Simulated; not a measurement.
Valence configurations of Sg II (all share [Rn]). Calculated with a radial shooting solver on a logarithmic mesh with Libxc functionals: scalar-relativistic Kohn-Sham, r2SCAN, spin-polarised, spherical densities, finite nucleus; open shells are filled with parallel spins first (spin-orbit coupling, left out, can overturn this in heavy ions); meta-GGA in the generalised Kohn-Sham scheme; Fermi nuclear charge, rms radius 5.97 fm (estimated from 0.836 A^(1/3) + 0.57 fm). Energies are relative to 5f14 6d3 7s2; eigenvalues in eV for spin up.

valence               E (eV)  moment (Bohr magnetons)    e(5f)    e(6d)    e(7p)    e(7s)
5f14 6d3 7s2           0.000                        3  -39.631  -12.862        -  -15.133
5f14 6d3.5 7s1.5       0.022                        4  -38.683  -12.537        -  -15.097
5f14 6d3 7s1 7p1       5.306                        5  -41.450  -14.596   -8.355  -16.869
5f14 6d2 7s2 7p1       6.386                        3  -43.512  -15.269   -8.540  -17.030
5f14 6d2.5 7s0.5 7p2  12.855                        5  -44.244  -16.342   -9.484  -18.073
5f14 6d1 7s2 7p2      13.496                        3  -47.296  -17.447   -9.932  -18.719
5f14 6d3 7p2          13.716                        5  -43.328  -15.846   -9.258        -
5f13 6d3 7s2 7p1      36.108                        5  -49.839  -17.050   -8.731  -17.854
5f12 6d3 7s2 7p2      79.620                        7  -60.212  -21.268  -10.363  -20.432
5f12 6d3 7p4          99.136                        7  -63.853  -24.105  -11.862        -

NIST lists [Rn] 5f14 6d3 7s2 as the ground configuration; this level of theory agrees among the configurations tried. The energies are those of spherical high-spin densities, not of single terms.

Timing: 10 timed runs behind this took 0.3 to 0.36 s of wall time each (median 0.32 s), on one thread (processor not recorded).
